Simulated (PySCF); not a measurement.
A PySCF script (with the pyscf-properties extension) for the NMR shieldings of triethyl borate (CCOB(OCC)OCC, C6H15BO3), on a GFN2-xTB geometry:

```python
import basis_set_exchange as bse
import numpy as np
from pyscf import gto, dft
from pyscf.prop import nmr

atoms = """
C     3.465548    0.456385    0.174052
C     2.348633    0.378008   -0.859720
O     1.324767   -0.486906   -0.402137
B     0.015968   -0.117104   -0.348133
O    -0.907820   -0.996454    0.137252
C    -0.532402   -2.284053    0.589636
C    -1.767221   -3.002544    1.114469
O    -0.371627    1.115643   -0.778187
C    -1.721190    1.543241   -0.741905
C    -1.802288    2.951407   -0.166044
H     3.083631    0.862139    1.107195
H     4.263064    1.097334   -0.192069
H     3.865480   -0.535830    0.365505
H     2.733725   -0.036744   -1.799246
H     1.933949    1.370997   -1.055548
H    -0.083492   -2.841543   -0.241266
H     0.224997   -2.186749    1.376428
H    -2.514021   -3.076021    0.328401
H    -2.195265   -2.449604    1.946468
H    -1.499054   -4.000770    1.449407
H    -2.314929    0.845056   -0.144627
H    -2.099532    1.533663   -1.771849
H    -1.187777    3.628261   -0.753855
H    -1.442042    2.958322    0.859485
H    -2.832037    3.298013   -0.184579
"""
names = dict.fromkeys(["C", "O", "B", "H"], "pcSseg-1")
basis = {el: gto.basis.parse(bse.get_basis(n, elements=[el], fmt="nwchem")) for el, n in names.items()}
mol = gto.M(atom=atoms, basis=basis, charge=0, verbose=0)
mf = dft.RKS(mol, xc="PBE0")
mf.grids.level = 2
mf.grids.alignment = dft.numint.BLKSIZE   # the property module wants whole blocks of grid points
mf.conv_tol = 1e-9
mf.kernel()

calc = nmr.RKS(mf)   # GIAO
C = mf.mo_coeff
Co = C[:, mf.mo_occ > 0]
resp = mf.gen_response(singlet=True, hermi=2)
def vind(x):   # induced exchange potential for any number of trial vectors
    d = np.einsum("pi,xij,qj->xpq", C, 2 * x.reshape(-1, C.shape[1], Co.shape[1]), Co, optimize=True)
    return np.einsum("xpq,pi,qj->xij", resp(d - d.transpose(0, 2, 1)), C, Co, optimize=True).ravel()
mo1, _ = nmr.rhf.solve_mo1(calc, with_cphf=vind)
sigma = calc.kernel(mo1)
for i, s in enumerate(sigma):   # ppm
    print("%2d %-2s %9.2f" % (i, mol.atom_pure_symbol(i), np.trace(s) / 3))
```

Problem. Give the expected output.

Solution. 
```
 0 C     166.83
 1 C     124.45
 2 O     236.73
 3 B      84.74
 4 O     240.76
 5 C     123.47
 6 C     167.90
 7 O     240.66
 8 C     124.13
 9 C     167.09
10 H      30.57
11 H      30.78
12 H      30.19
13 H      27.82
14 H      27.02
15 H      27.71
16 H      27.68
17 H      30.29
18 H      30.32
19 H      30.76
20 H      27.10
21 H      27.83
22 H      30.22
23 H      30.55
24 H      30.79
```

These numbers come from an equivalent density-fitted implementation of the same equations, which agrees with the script to about 0.01 ppm for H and up to a few tenths of a ppm for heavy atoms, so last digits may differ.

Size and cost of the density-fitted run: 245 basis functions, 63 s wall time on 1 thread of an x86-64 server CPU, shared host.
